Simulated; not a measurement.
## Molecular dynamics of CS$_{2}$

The input (input.yaml):

```yaml
accuracy: low
crystal:
  lattice:
    - [9.283178, 0.0, 0.0]
    - [0.0, 9.283178, 0.0]
    - [0.0, 0.0, 9.283178]
  atoms:
    - { symbol: S, position: [0.396045, 1.07524333, 0.28247252] }
    - { symbol: C, position: [0.29484623, 0.95976986, 0.35201447] }
    - { symbol: S, position: [0.1950657, 0.8447948, 0.423156] }
    - { symbol: S, position: [0.80166026, 0.65030614, 0.42016227] }
    - { symbol: C, position: [0.68307788, 0.73160892, 0.50756749] }
    - { symbol: S, position: [0.56546154, 0.81448125, 0.59419172] }
    - { symbol: S, position: [0.30469512, 0.44769955, 0.37083411] }
    - { symbol: C, position: [0.18387969, 0.47924453, 0.2578259] }
    - { symbol: S, position: [0.06404368, 0.5097933, 0.14427294] }
    - { symbol: S, position: [0.30028629, 0.19869642, 0.86103485] }
    - { symbol: C, position: [0.15871561, 0.15028047, 0.78360014] }
    - { symbol: S, position: [0.01700992, 0.10328906, 0.70654323] }
    - { symbol: S, position: [0.23952899, 0.5520386, 0.73475879] }
    - { symbol: C, position: [0.25936364, 0.68188635, 0.84012131] }
    - { symbol: S, position: [0.2800713, 0.8111767, 0.9455214] }
    - { symbol: S, position: [0.63354052, 0.42756469, 0.14350824] }
    - { symbol: C, position: [0.66722457, 0.36219176, -0.00782963] }
    - { symbol: S, position: [0.70109446, 0.29689229, -0.15923261] }
    - { symbol: S, position: [0.65185879, 0.89792133, 0.99967938] }
    - { symbol: C, position: [0.76514061, 0.79699474, 0.92699407] }
    - { symbol: S, position: [0.87775082, 0.69609105, 0.85298943] }
    - { symbol: S, position: [0.79188113, 0.0879314, 0.38524477] }
    - { symbol: C, position: [0.90265159, 0.09646695, 0.25873535] }
    - { symbol: S, position: [1.01171546, 0.10447179, 0.13144195] }
basis:
  ecutwfc: 420.0
kpoints:
  mp_grid: { grid: [1, 1, 1] }
hamiltonian:
  xc: pbe
scf:
  occupations: { method: fermi_dirac, width: 0.02 }
  lower_state_search: "off"
md:
  timestep: 1
  n_steps: 110
  ensemble: nvt_langevin
  temperature: 400.0
  initial_velocities: maxwell_boltzmann
  seed: 541696
  friction: 0.02
```

Command:

```bash
$ dft run input.yaml --threads 1 --pin off --max-ram 3072MiB --backend cpu --events-out ev --progress --plain --runs-dir out
```

It starts from a partly relaxed structure (largest force component 0.08 eV/Å).

Output, in part (step lines):

```
md step     0: t =     0.00 fs  T =   383.3 K  F+E_penalty+E_count = -16433.39158089 eV  E_kin = 1.189192 eV  (11 SCF iters)
md step     1: t =     1.00 fs  T =   413.8 K  F+E_penalty+E_count = -16433.36604934 eV  E_kin = 1.283702 eV  (9 SCF iters)
md step     2: t =     2.00 fs  T =   347.5 K  F+E_penalty+E_count = -16433.29957349 eV  E_kin = 1.078104 eV  (9 SCF iters)
md step     3: t =     3.00 fs  T =   332.7 K  F+E_penalty+E_count = -16433.21669914 eV  E_kin = 1.031967 eV  (8 SCF iters)
md step     4: t =     4.00 fs  T =   312.2 K  F+E_penalty+E_count = -16433.13836463 eV  E_kin = 0.968400 eV  (8 SCF iters)
md step     5: t =     5.00 fs  T =   304.1 K  F+E_penalty+E_count = -16433.08116364 eV  E_kin = 0.943458 eV  (6 SCF iters)
md step     6: t =     6.00 fs  T =   288.5 K  F+E_penalty+E_count = -16433.05469237 eV  E_kin = 0.895077 eV  (7 SCF iters)
md step     7: t =     7.00 fs  T =   313.2 K  F+E_penalty+E_count = -16433.05377689 eV  E_kin = 0.971481 eV  (7 SCF iters)
[... lines left out ...]
md step   110: t =   110.00 fs  T =   383.5 K  F+E_penalty+E_count = -16432.81786237 eV  E_kin = 1.189634 eV  (8 SCF iters)
```

The steps, from the saved trajectory:

```
time (fs)  T (K)  potential energy less start (eV)
      0.0    383                             0.000
      3.0    333                             0.175
      6.0    289                             0.337
      9.0    344                             0.329
     12.0    323                             0.455
     15.0    260                             0.705
     18.0    243                             0.749
     21.0    280                             0.638
     24.0    299                             0.558
     27.0    292                             0.607
     30.0    296                             0.573
     33.0    316                             0.431
     36.0    325                             0.411
     39.0    313                             0.370
     42.0    305                             0.287
     45.0    297                             0.300
     48.0    272                             0.369
     51.0    268                             0.386
     54.0    321                             0.372
     57.0    295                             0.420
     60.0    283                             0.460
     63.0    324                             0.444
     66.0    314                             0.467
     69.0    312                             0.494
     72.0    348                             0.481
     75.0    343                             0.476
     78.0    352                             0.457
     81.0    362                             0.432
     84.0    313                             0.467
     87.0    340                             0.440
     90.0    349                             0.410
     93.0    285                             0.566
     96.0    259                             0.592
     99.0    290                             0.580
    102.0    284                             0.678
    105.0    271                             0.674
    108.0    365                             0.553
```

All steps were run. The mean temperature of the second half is 21 % below the set value. A run of 0.11 ps of so small a system gives no equilibrium averages. Limits of this set-up: coarse k mesh, low accuracy level.

Mean squared displacements from the first frame to the last, about the centre of mass: S 0.08 Å², C 0.05 Å².

Last frame:

```xyz
24
Lattice="9.2832 0.0000 0.0000 0.0000 9.2832 0.0000 0.0000 0.0000 9.2832" Properties=species:S:1:pos:R:3
S 3.557 9.739 2.697
C 2.545 8.630 3.131
S 1.549 7.667 3.813
S 7.518 6.436 3.641
C 6.440 6.969 4.672
S 5.253 7.375 5.591
S 2.978 4.306 3.359
C 1.868 4.508 2.329
S 0.647 4.835 1.411
S 2.432 1.979 8.075
C 1.242 1.366 7.218
S 0.252 0.719 6.178
S 2.270 5.329 6.928
C 2.557 6.517 7.961
S 2.644 7.619 9.062
S 6.045 3.792 1.257
C 6.193 3.348 -0.232
S 6.191 2.755 -1.684
S 6.089 8.170 9.361
C 7.134 7.345 8.541
S 8.122 6.372 7.804
S 7.326 0.982 3.653
C 8.418 0.957 2.550
S 9.335 0.839 1.239
```

Run time: 7 min on 1 thread of Arm Neoverse V2 (shared host), peak memory 0.61 GiB.
